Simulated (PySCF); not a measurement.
C2H6GeO3, SMILES C[C](=O)[GeH]([OH])[OH]. Atoms are numbered in the order given.

```xyz
12

C      2.2072    -0.7543     0.3199
C      1.3167     0.1523    -0.4744
O      1.7131     0.9458    -1.2929
Ge    -0.6508     0.0668    -0.1316
O     -1.1104     1.1021     1.2428
O     -0.9557    -1.5895     0.4242
H      1.8491    -1.7927     0.2412
H      3.2496    -0.6634    -0.0160
H      2.1289    -0.4828     1.3862
H     -1.4786     0.4646    -1.3714
H     -1.4696     1.9545     0.9752
H     -1.7719    -1.6723     0.9298
```

The structure is a stationary point at PBE0-D3(BJ)/def2-SVP. The structure was generated by enumeration, and PubChem lists no compound with its InChIKey, so it may never have been made. Other conformers were not sampled.

Computed with PBE/def2-TZVP in PySCF.

ESP charges are fitted to the potential on shells at 1.4 to 2.0 van der Waals radii. Atomic charges (e):

```tsv
atom	IAO	meta-Löwdin	Mulliken	ESP fit	Löwdin
C1	-0.48	-0.39	-0.32	-0.64	-0.29
C2	0.16	0.19	0.08	0.62	-0.48
O3	-0.36	-0.35	-0.21	-0.47	0.16
Ge4	1.05	0.95	0.48	0.48	…
O5	-0.75	-0.72	-0.51	-0.64	-0.22
O6	-0.76	-0.72	-0.52	-0.68	-0.21
H7	0.18	0.15	0.15	0.20	…
H8	0.17	0.13	0.13	0.18	…
H9	0.18	0.15	0.14	0.19	…
H10	-0.11	-0.08	-0.02	-0.08	…
H11	0.36	0.34	0.31	0.40	…
H12	0.36	0.34	0.30	0.44	…
```

Fill in the missing entries. (An estimate is asked for; the answer gives what the named calculation found.)


- Ge4, Löwdin: 0.34
- H7, Löwdin: 0.15
- H8, Löwdin: 0.13
- H9, Löwdin: 0.15
- H10, Löwdin: -0.05
- H11, Löwdin: 0.16
- H12, Löwdin: 0.16
